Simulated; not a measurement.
Starting geometry of a relaxation: [Al(Me)(OSiH3)]+ (intended: SMILES [CH3][Al+][O][SiH3]), every atom displaced at random, sigma 0.40 A.

```xyz
10

Al    -0.2687     0.6393     0.4083
C     -0.9595     1.4620     1.5182
H     -1.7999    -0.1204     1.5281
H     -2.1104     1.6108     1.0464
H     -1.4030     1.2684     2.5582
O      0.6273    -0.3345    -0.2440
Si     1.5981    -1.6121    -1.5752
H      0.4387    -0.9764    -1.9393
H      1.4719    -2.5402    -1.2472
H      2.4056     0.6032    -2.0534
```
Charge +1, spin multiplicity 1.

The numbers are results of B3LYP (VWN5)/def2-TZVP, restricted, not measurements.

After 13 energy evaluations the energy has fallen by 1632.4 kJ/mol and the intended bonds are there. Against the start: Newly counted as bonds: C2–H3 (1.79 → 1.09 Å), Si7–H10 (2.41 → 1.47 Å). The end point (C3): very flat minimum (lowest mode 10 cm⁻¹; its symmetry is not resolved).

Final geometry:
```xyz
10

Al    -0.4442     0.3113     0.5013
C     -1.6000     1.1161     1.7977
H     -2.2979     0.3659     2.1746
H     -2.1553     1.9310     1.3291
H     -1.0012     1.5072     2.6226
O      0.5325    -0.3686    -0.5966
Si     1.5561    -1.0857    -1.7485
H      0.7323    -1.3071    -2.9486
H      2.0301    -2.3443    -1.1492
H      2.6477    -0.1256    -1.9824
```

Bonds are judged by distance (1.2 times the sum of covalent radii, 1.32 for bridging hydrogen, 1.5 where pieces are held stiffly; atoms across a flat four-ring of two O, N, S or halogen bridges, and doubly bridged s-block atoms, are not joined).
